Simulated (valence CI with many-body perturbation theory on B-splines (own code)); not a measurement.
# E1 transitions of Lv109+

Calculated by valence CI with perturbative core correlation (CI+MBPT): five valence electrons over a frozen Dirac-Fock core [He], radial functions for each j: 11 s, 11 p, 10 d, 8 f, 5 g, 2 h, with the one-electron correlation potential Σ1, the two-electron term Σ2, the three-electron term Σ3, Breit, model QED; selected CI, second order for the rest, scaled by the run's own slope (own B-spline code, finite nucleus).

The last digits are not significant, and no measured levels were compared; by estimate large intervals hold to a few tenths of a per cent, small ones and those within an open d or f shell to about a per cent. Among the levels kept, up to 5200 cm⁻¹ of a level comes from second order outside the variational space, and about a tenth of that is noise between levels of different J, which matters for small intervals. The start configuration was taken from a lighter ion of the sequence.

Lines 1 to 50 of 600 in falling wavelength, among levels below 40292 eV, chosen from the strongest by gf and those to the six lowest levels. Wavelengths and rates use the calculated energies. Electric multipoles are in the length gauge, E1 and E2 with the static RPA response of the core. Weak lines are less certain than strong ones. Lines between different terms over intervals too small for the method are left out, as are lines whose strength nearly cancels. The highest levels of a list are the least certain.

Levels are named by their leading jj configuration (3d3/2^4 stands for four electrons in 3d with j = 3/2), which in mixed levels can hold well under half, so a name can repeat and another be missing. Letters in brackets count levels of one name in rising energy.

| λ vac (nm) | Upper | Lower | A (s⁻¹) | S (a.u.) |
| --- | --- | --- | --- | --- |
| 192.7 | (2s^2 2p1/2^2 6f5/2) J=5/2 | (2s^2 2p1/2^2 6d5/2) J=5/2 | 1.37e+06 | 2.91e-02 |
| 116.9 | (2s^2 2p1/2^2 7p1/2) J=1/2 | (2s^2 2p1/2^2 7s) J=1/2 | 1.42e+08 | 2.25e-01 |
| 85.25 | (2s^2 2p1/2^2 6d3/2) J=3/2 | (2s^2 2p1/2^2 6p3/2) J=3/2 | 4.20e+07 | 5.14e-02 |
| 74.25 | (2s^2 2p1/2^2 6h11/2) J=11/2 | (2s^2 2p1/2^2 6g9/2) J=9/2 | 1.64e+08 | 3.97e-01 |
| 70.85 | (2s^2 2p1/2^2 6p1/2) J=1/2 | (2s^2 2p1/2^2 6s) J=1/2 | 3.28e+08 | 1.15e-01 |
| 49.10 | (2s^2 2p1/2^2 5d3/2) J=3/2 | (2s^2 2p1/2^2 5p3/2) J=3/2 | 9.85e+07 | 2.30e-02 |
| 48.61 | (2s^2 2p1/2^2 6h9/2) J=9/2 | (2s^2 2p1/2^2 6g7/2) J=7/2 | 5.69e+08 | 3.23e-01 |
| 46.46 | (2s^2 2p1/2^2 6g9/2) J=9/2 | (2s^2 2p1/2^2 6f7/2) J=7/2 | 1.18e+09 | 5.84e-01 |
| 39.85 | (2s^2 2p1/2^2 5p1/2) J=1/2 | (2s^2 2p1/2^2 5s) J=1/2 | 8.33e+08 | 5.20e-02 |
| 28.16 | (2s^2 2p1/2^2 6g7/2) J=7/2 | (2s^2 2p1/2^2 6f5/2) J=5/2 | 5.09e+09 | 4.48e-01 |
| 27.63 | (2s^2 2p1/2^2 5g9/2) J=9/2 | (2s^2 2p1/2^2 5f7/2) J=7/2 | 1.75e+09 | 1.83e-01 |
| 25.16 | (2s^2 2p1/2^2 6f7/2) J=7/2 | (2s^2 2p1/2^2 6d5/2) J=5/2 | 9.57e+09 | 6.02e-01 |
| 21.00 | (2s^2 2p1/2^2 4d3/2) J=3/2 | (2s^2 2p1/2^2 4p3/2) J=3/2 | 4.48e+08 | 8.18e-03 |
| 19.32 | (2s^2 2p1/2^2 4p1/2) J=1/2 | (2s^2 2p1/2^2 4s) J=1/2 | 2.67e+09 | 1.90e-02 |
| 16.16 | (2s^2 2p1/2^2 5g7/2) J=7/2 | (2s^2 2p1/2^2 5f5/2) J=5/2 | 8.42e+09 | 1.40e-01 |
| 14.38 | (2s^2 2p1/2^2 5f7/2) J=7/2 | (2s^2 2p1/2^2 5d5/2) J=5/2 | 2.11e+10 | 2.48e-01 |
| 11.77 | (2s^2 2p1/2^2 6f5/2) J=5/2 | (2s^2 2p1/2^2 6d3/2) J=3/2 | 8.64e+10 | 4.17e-01 |
| 10.93 | (2s^2 2p1/2^2 6d5/2) J=5/2 | (2s^2 2p1/2^2 6p3/2) J=3/2 | 1.26e+11 | 4.85e-01 |
| 10.91 | (2s 2p1/2^2 2p3/2 3p1/2) J=5/2 | (2s 2p1/2^2 2p3/2 3s) J=3/2 [a] | 1.72e+09 | 6.62e-03 |
| 9.923 | (2s 2p1/2^2 2p3/2 3p1/2) J=3/2 [a] | (2s 2p1/2^2 2p3/2 3s) J=3/2 [a] | 8.24e+08 | 1.59e-03 |
| 9.169 | (2s 2p1/2^2 2p3/2 3p1/2) J=1/2 | (2s 2p1/2^2 2p3/2 3s) J=3/2 [b] | 4.97e+09 | 3.78e-03 |
| 9.108 | (2s 2p1/2^2 2p3/2 3p1/2) J=3/2 [b] | (2s 2p1/2^2 2p3/2 3s) J=3/2 [b] | 3.16e+09 | 4.72e-03 |
| 8.998 | (2s^2 2p1/2 2p3/2 3p1/2) J=5/2 | (2s^2 2p1/2 2p3/2 3s) J=3/2 [b] | 3.35e+09 | 7.22e-03 |
| 8.717 | (2s^2 2p1/2 2p3/2 3p1/2) J=3/2 [a] | (2s^2 2p1/2 2p3/2 3s) J=1/2 | 2.10e+09 | 2.74e-03 |
| 8.295 | (2s^2 2p1/2^2 3d3/2) J=3/2 | (2s^2 2p1/2^2 3p3/2) J=3/2 | 1.63e+09 | 1.83e-03 |
| 7.997 | (2s^2 2p1/2 2p3/2 3p1/2) J=3/2 [a] | (2s^2 2p1/2 2p3/2 3s) J=5/2 | 2.52e+09 | 2.55e-03 |
| 7.927 | (2s^2 2p1/2 2p3/2 3p1/2) J=5/2 | (2s^2 2p1/2 2p3/2 3s) J=5/2 | 4.45e+09 | 6.57e-03 |
| 7.728 | (2s^2 2p1/2 2p3/2 3p1/2) J=1/2 | (2s^2 2p1/2 2p3/2 3s) J=3/2 [a] | 8.77e+09 | 4.00e-03 |
| 7.698 | (2s^2 2p1/2 2p3/2 3p1/2) J=3/2 [a] | (2s^2 2p1/2 2p3/2 3s) J=3/2 [a] | 4.33e+09 | 3.90e-03 |
| 7.466 | (2s^2 2p1/2^2 4f7/2) J=7/2 | (2s^2 2p1/2^2 4d5/2) J=5/2 | 4.22e+10 | 6.93e-02 |
| 7.339 | (2s 2p1/2^2 2p3/2 3d3/2) J=5/2 [b] | (2s 2p1/2^2 2p3/2 3p3/2) J=5/2 [b] | 2.05e+09 | 2.40e-03 |
| 7.326 | (2s 2p1/2^2 2p3/2 3p1/2) J=3/2 [b] | (2s 2p1/2^2 2p3/2 3s) J=1/2 | 5.70e+09 | 4.43e-03 |
| 7.074 | (2s^2 2p1/2^2 3p1/2) J=1/2 | (2s^2 2p1/2^2 3s) J=1/2 | 1.40e+10 | 4.88e-03 |
| 6.824 | (2s^2 2p1/2^2 5f5/2) J=5/2 | (2s^2 2p1/2^2 5d3/2) J=3/2 | 1.82e+11 | 1.72e-01 |
| 6.767 | (2s 2p1/2^2 2p3/2 3p1/2) J=5/2 | (2s 2p1/2^2 2p3/2 3s) J=5/2 | 7.83e+09 | 7.18e-03 |
| 6.648 | (2s^2 2p1/2 2p3/2 3d3/2) J=7/2 | (2s^2 2p1/2 2p3/2 3p3/2) J=7/2 | 2.54e+09 | 2.94e-03 |
| 6.583 | (2s 2p1/2^2 2p3/2 3d3/2) J=7/2 | (2s 2p1/2^2 2p3/2 3p3/2) J=7/2 | 2.78e+09 | 3.13e-03 |
| 6.372 | (2s 2p1/2^2 2p3/2 3p1/2) J=3/2 [a] | (2s 2p1/2^2 2p3/2 3s) J=5/2 | 1.56e+10 | 7.97e-03 |
| 6.313 | (2s^2 2p1/2^2 5d5/2) J=5/2 | (2s^2 2p1/2^2 5p3/2) J=3/2 | 2.95e+11 | 2.20e-01 |
| 5.960 | (2s^2 2p1/2 2p3/2 3d3/2) J=5/2 [b] | (2s^2 2p1/2 2p3/2 3p3/2) J=5/2 [a] | 2.63e+09 | 1.65e-03 |
| 5.277 | (2s^2 2p1/2^2 6d3/2) J=3/2 | (2s 2p1/2^2 2p3/2 3d3/2) J=5/2 [b] | 2.92e+09 | 8.46e-04 |
| 4.505 | (2s^2 2p1/2 2p3/2 3p1/2) J=3/2 [b] | (2s^2 2p1/2 2p3/2 3s) J=3/2 [b] | 1.20e+10 | 2.16e-03 |
| 4.411 | (2s^2 2p1/2 2p3/2 3p1/2) J=3/2 [b] | (2s^2 2p1/2 2p3/2 3s) J=1/2 | 1.01e+10 | 1.71e-03 |
| 4.219 | (2s^2 2p1/2 2p3/2 3p1/2) J=3/2 [b] | (2s^2 2p1/2 2p3/2 3s) J=5/2 | 3.77e+10 | 5.59e-03 |
| 4.135 | (2s^2 2p1/2 2p3/2 3p1/2) J=3/2 [b] | (2s^2 2p1/2 2p3/2 3s) J=3/2 [a] | 1.02e+10 | 1.43e-03 |
| 3.641 | (2s 2p1/2^2 2p3/2 3d5/2) J=7/2 [b] | (2s^2 2p1/2^2 6g9/2) J=9/2 | 3.77e+09 | 7.19e-04 |
| 3.589 | (2s^2 2p1/2^2 6p3/2) J=3/2 | (2s 2p1/2^2 2p3/2 3p3/2) J=1/2 [b] | 7.93e+09 | 7.24e-04 |
| 3.562 | (2s^2 2p1/2^2 4f5/2) J=5/2 | (2s^2 2p1/2^2 4d3/2) J=3/2 | 3.58e+11 | 4.79e-02 |
| 3.247 | (2s 2p1/2^2 2p3/2 3p1/2) J=5/2 | (2s^2 2p1/2 2p3/2 3p1/2) J=3/2 [b] | 1.11e+10 | 1.12e-03 |
| 3.226 | (2s^2 2p1/2^2 6g7/2) J=7/2 | (2s 2p1/2^2 2p3/2 3d3/2) J=5/2 [b] | 9.60e+09 | 1.27e-03 |

Cost: the calculation behind this took 72 s on one thread of Arm Neoverse V1. The host was shared with other jobs, which can slow a run.
